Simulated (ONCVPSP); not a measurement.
Building the ONCV potential for terbium (LDA (Perdew-Wang 92), scalar-relativistic).

| Quantity | Value |
| --- | --- |
| Element | Tb (Z = 65) |
| Generator | ONCVPSP 4.0.1 |
| Type | optimised norm-conserving Vanderbilt (ONCV) |
| Functional | LDA (Perdew-Wang 92) |
| Relativity | scalar-relativistic |
| Frozen core | [Kr] 4d10 |
| Valence charge | 19 |
| Reference configuration | 4f9 5s2 5p6 6s1 6p1 |
| Partial waves | 5s+6s: rc 1.70 bohr, ncon 3, nbas 7, qcut 5.4 1/bohr, 2 projectors; 5p+6p: rc 2.90 bohr, ncon 4, nbas 9, qcut 4.4 1/bohr, 2 projectors; d scattering state at 0.25 Ha: rc 2.80 bohr, ncon 3, nbas 6, qcut 3 1/bohr, 2 projectors, debl 2.5 Ha; 4f: rc 1.25 bohr, ncon 3, nbas 7, qcut 11.3 1/bohr, 2 projectors, debl 3.3 Ha |
| Local potential | polynomial inside 0.90 bohr (lpopt 5, dvloc0 3 Ha) |
| Core correction | none |

All-electron outer shells of the reference configuration (LDA (PZ), scalar-relativistic, ld1.x):

| shell | level (eV) | outermost node (bohr) | outermost maximum (bohr) |
| --- | --- | --- | --- |
| 4d | -148.18 | 0.26 | 0.55 |
| 5s | -49.07 | 0.64 | 1.18 |
| 5p | -26.38 | 0.69 | 1.35 |
| 6s | -4.67 | 1.60 | 3.36 |
| 4f | -4.65 | – | 0.56 |
| 6p | -1.85 | 1.94 | 4.66 |

(1) Does the generator finish with these settings?

Results:

(1) No. ONCVPSP 4.0.1 stopped with "sratom123: lschfb convergence ERROR n,l,iter= 4 3 4": the all-electron bound-state solver failed for one shell.

Time and hardware: the ONCVPSP run behind this lasted 0.06 s of wall time on one thread (processor not recorded).
